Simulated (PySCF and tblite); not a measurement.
Results of a calculation; reference values are marked as such.
C7H6F2, numbered as in [F:1][CH:2]([F:3])[c:4]1[cH:5][cH:6][cH:7][cH:8][cH:9]1.

Conformers came from 90 starts (ETKDG and KDG, MMFF94s, GFN2-xTB); geometries are PBE0-D3(BJ)/def2-SVP. Weights use B3LYP-D3(BJ)/def2-SVPD (IEF-PCM, chloroform) energies plus GFN2-xTB zero-point and thermal terms (modes under about 100 cm⁻¹ blended into free rotors). Symmetry numbers and mirror images are counted. Conformers within 3 kcal/mol (GFN2-xTB free energy) were kept, 8 at most. (PySCF 2.14, tblite 0.8.)

Torsions listed: F1–C2–C4–C5.

| conformer | shape | symmetry | E(GFN2) kcal/mol |
| --- | --- | --- | --- |
| 1 | 30° | Cs | 0.35 |
| 2 | -61° | Cs | 0.00 |

Which of these conformers is the most populated at 298.15 K, and with what share?

Conformer 2, about 75 %.

Give the DFT energies and free energies relative to the lowest, and all weights.


```csv
conformer,shape,E(DFT) kcal/mol,G(298.15 K) kcal/mol,weight %
1,30°,0.83,0.65,25.1
2,-61°,0.00,0.00,74.9
```

How does its share change from 200 K to 400 K?

From 86 % to 68 %; the mixing entropy goes from 0.82 to 1.25 cal/(mol K).

Timing: the calculation behind this (15 atoms in its input) took 3.2 min (wall time) on one thread of Arm Neoverse V2. The host was shared with other jobs, which can slow a run.
